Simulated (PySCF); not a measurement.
Ranking problems on computed properties.

Each SMILES stands for a single optimised conformer of the isolated species, non-relativistic unless stated. Electronic properties by PySCF.

The conformers computed, where there is a choice (atom-mapped SMILES and torsion angles):
- `[CH3:1][CH2:2][PH+:3]([CH3:4])[CH3:5]`: C1–C2–P3–C4 59°
- `[CH2:1]=[N:2][C:3](=[CH2:4])[CH2:5][C:6]([F:7])([F:8])[F:9]`: C1–N2–C3–C4 -52°, N2–C3–C5–C6 -82°, C3–C5–C6–F7 61°
- `[O:1]=[CH:2][O:3][C@H:4]1[CH:5]=[C:6]([Cl:7])[CH2:8]1`: O1–C2–O3–C4 0°, C2–O3–C4–C5 132°
- `[N:1]#[C:2][CH2:3][CH2:4][C:5]#[P:6]`: C2–C3–C4–C5 180°
- `[CH3:1]/[CH:2]=[N:3]\[OH:4]`: H–O4–N3–C2 180°
- `[CH3:1][NH:2][SiH2:3]/[N:4]=[CH:5]/[C:6]([F:7])([F:8])[C:9]([F:10])([F:11])[F:12]`: C1–N2–Si3–N4 174°, N2–Si3–N4–C5 143°, N4–C5–C6–F7 -69°, C5–C6–C9–F10 54°
- `[CH:1]#[C:2][c:3]1[c:4]([NH2:5])[cH:6][cH:7][cH:8][c:9]1[F:10]`: H–N5–C4–C3 -17°, H–N5–C4–C3 -163°
- `[CH:1]#[C:2][C@:3]([CH3:4])([NH2:5])[C:6]([F:7])([F:8])[F:9]`: C2–C3–C6–F7 -58°, H–N5–C3–C2 -59°, H–N5–C3–C2 62°
- `[CH3:1][C@H:2]([CH2:3][F:4])[O:5][C:6]([CH3:7])([CH3:8])[SiH3:9]`: C1–C2–C3–F4 66°, C1–C2–O5–C6 -119°, C2–O5–C6–C7 -63°
- `[CH3:1][O:2][C:3](=[O:4])/[C:5]([CH3:6])=[CH:7]\[Cl:8]`: C1–O2–C3–O4 0°, O2–C3–C5–C6 2°

(1) Rank by HOMO–LUMO gap, highest first (CAM-B3LYP/def2-SVPD at GFN2-xTB geometries).
A. `C(CCC#P)#N`
B. `O=CO[C@H]1C=C(Cl)C1`
C. `Fc1cccc2cnnn12`
D. `C=NC(=C)CC(F)(F)F`
E. `CC[PH+](C)C`
F. `C[P+](C)(C)C`

(2) Give the two extremes of that set in kcal/mol.

(3) Rank by smallest rotational constant, lowest first (GFN2-xTB).
A. `C#CC1=C(N)C=CC=C1F`
B. `C(F)(/C=N/[SiH2]NC)(C(F)(F)F)F`
C. `C/C=N\O`
D. `C#C[C@](C)(N)C(F)(F)F`
E. `C[C@H](CF)OC(C)(C)[SiH3]`
F. `CC[PH+](C)C`
G. `N#Cc1cccc(F)[nH+]1`
H. `C=NC(=C)CC(F)(F)F`

(4) Rank by lowest triplet excitation (Tamm–Dancoff), highest first (TDA CAM-B3LYP/def2-SVPD at GFN2-xTB geometries).
A. `CC[PH+](C)C`
B. `O=CO[C@H]1C=C(Cl)C1`
C. `N#CCCC#P`
D. `O/N=C\C`

(5) Give the two extremes of that set in kJ/mol.

(6) Rank by electronic spatial extent ⟨r²⟩ about the centre of nuclear charge, highest first (CAM-B3LYP/def2-SVPD at GFN2-xTB geometries).
A. `C=NC(=C)CC(F)(F)F`
B. `CC[PH+](C)C`
C. `COC(=O)/C(C)=C\Cl`
D. `C/C=N\O`

(7) Rank by HOMO energy, lowest first (CAM-B3LYP/def2-SVPD at GFN2-xTB geometries).
A. `C=NC(=C)CC(F)(F)F`
B. `P#CCCC#N`
C. `COC(=O)/C(C)=C\Cl`
D. `C/C=N\O`
E. `Fc1cccc2cnnn12`
F. `C[P+](C)(C)C`

(8) Rank by lowest singlet excitation, highest first (TDDFT CAM-B3LYP/def2-SVPD at GFN2-xTB geometries).
A. `C[P+](C)(C)C`
B. `C=NC(=C)CC(F)(F)F`
C. `N#CCCC#P`
D. `C/C=N\O`
E. `CC[PH+](C)C`

(9) By how much do the two ends of that ranking differ?

Answers

(1) F (13.40 eV), E (12.67 eV), B (9.52 eV), A (8.80 eV), D (8.29 eV), C (7.45 eV).

(2) `Fc1cccc2cnnn12`: 172 kcal/mol; `C[P+](C)(C)C`: 309 kcal/mol.

(3) B (0.364 GHz), E (0.676 GHz), A (0.819 GHz), G (0.909 GHz), H (1.021 GHz), D (1.330 GHz), F (2.011 GHz), C (4.725 GHz).

(4) A (9.06 eV), D (4.58 eV), B (4.16 eV), C (3.30 eV).

(5) `N#CCCC#P`: 319 kJ/mol; `CC[PH+](C)C`: 874 kJ/mol.

(6) C (1329 bohr²), A (1167 bohr²), B (679 bohr²), D (287 bohr²).

(7) F (-16.40 eV), B (-9.19 eV), D (-9.01 eV), C (-8.75 eV), A (-8.49 eV), E (-7.91 eV).

(8) A (10.41 eV), E (9.56 eV), D (6.00 eV), B (4.46 eV), C (4.27 eV).

(9) By 6.14 eV, between `C[P+](C)(C)C` and `N#CCCC#P`.

Run times: 13 timed runs behind this (inputs of 9 to 24 atoms) took 7.9 s to 1.7 min of wall time each (median 47 s), on one thread of Arm Neoverse N1 or Arm Neoverse V1 (where recorded). Of these: TDDFT CAM-B3LYP/def2-SVPD (8 runs, 9 to 17 atoms), 7.9 s to 1.7 min each; TDDFT B3LYP/def2-SVPD (13 atoms), 72 s. Each time covers all that its run computed. Some hosts were shared with other jobs.
